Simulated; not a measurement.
Problem. Species: Md II. Configuration: [Rn] 5f12 6d1 7s1 (not the ground configuration). Method: scalar-relativistic Kohn-Sham, PBE, spin-polarised, spherical densities, point nucleus; open shells are filled with parallel spins first (spin-orbit coupling, left out, can overturn this in heavy ions); computed with a radial shooting solver on a logarithmic mesh with Libxc functionals. Some entries of the table are withheld. Estimate them.

orbital,occ.,eigenvalue (hartree),<r^2> (bohr^2)
1s up,1,-5391.317,0.0001975
1s down,1,-5391.317,0.0001975
2s up,1,-1046.363,0.002916
2s down,1,-1046.362,0.002916
2p up,3,-834.4701,0.002774
2p down,3,-834.4691,0.002774
3s up,1,-272.0590,0.01876
3s down,1,-272.0477,0.01875
3p up,3,-214.5571,0.02106
3p down,3,-214.5449,0.02106
3d up,5,-172.3026,0.01770
3d down,5,-172.2927,0.01770
4s up,1,-73.20825,0.08491
4s down,1,-73.20065,0.08491
4p up,3,-54.53432,0.1023
4p down,3,-54.52803,0.1023
4d up,5,-38.43187,0.1106
4d down,5,-38.42472,0.1105
4f up,7,-22.25457,0.1041
4f down,7,-22.24345,0.1040
5s up,1,-17.22193,0.3445
5s down,1,-17.18848,0.3441
5p up,3,-11.22747,0.4480
5p down,3,-11.18544,0.4474
5d up,5,-5.68556,0.6017
5d down,5,-5.63770,0.6011
6s up,1,-2.70926,1.651
6s down,1,-2.66283,1.652
6p up,3,(1),2.720
6p down,3,(2),2.707
5f up,7,-0.64961,1.335
5f down,5,-0.59945,1.334
7s up,1,-0.41137,(3)
7s down,0,-0.35507,(4)
6d up,1,-0.29557,8.822
6d down,0,-0.24283,8.671

Solution. 
(1) 6p up eigenvalue (hartree): -1.32039
(2) 6p down eigenvalue (hartree): -1.27544
(3) 7s up <r^2> (bohr^2): 12.00
(4) 7s down <r^2> (bohr^2): 11.96

The calculation behind this took 0.42 s of wall time on one thread (processor not recorded).
